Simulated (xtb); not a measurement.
C2H6Al2Cl4, singlet, geometry from GFN2-xTB (such geometries of metal compounds can be far from the true shape). Base run: GFN0-xTB in xtb.

Here is a job for xtb.
```
$ xtb mol.xyz --gfn 0 --json

# file mol.xyz
14

Al     1.28354974    -0.00405151    -0.04293520
Al    -1.28327650     0.00430630    -0.05042458
C      0.00687997     1.75758629    -0.39657645
H      0.87197614     2.30426671     0.01970951
H     -0.85705231     2.30989658     0.01466463
H      0.01070645     1.96950739    -1.47152813
Cl     1.90567531    -0.01135752     1.88696771
Cl     2.56716234    -0.00392659    -1.61095405
C     -0.00453054    -1.75539543    -0.40619720
H     -0.87203976    -2.30432603     0.00202799
H      0.85698869    -2.30995590     0.00707288
H     -0.00206167    -1.96144605    -1.48229355
Cl    -1.91668763     0.00108843     1.87581498
Cl    -2.55768920     0.01276038    -1.62590713
```

The base run was repeated with changes; each row names its change, and settings that it needs were set with it.

```
change         ΔE vs base (kJ/mol)  HOMO-LUMO gap (eV)
-------------  -------------------  ------------------
base                          0.00                6.10
etemp = 10000           (withheld)                6.10
etemp = 1000                  0.00                6.10
etemp = 10                    0.00                6.10
```

Problem. Complete the blanks.

Solution. 
- etemp = 10000, ΔE vs base (kJ/mol): -39.8
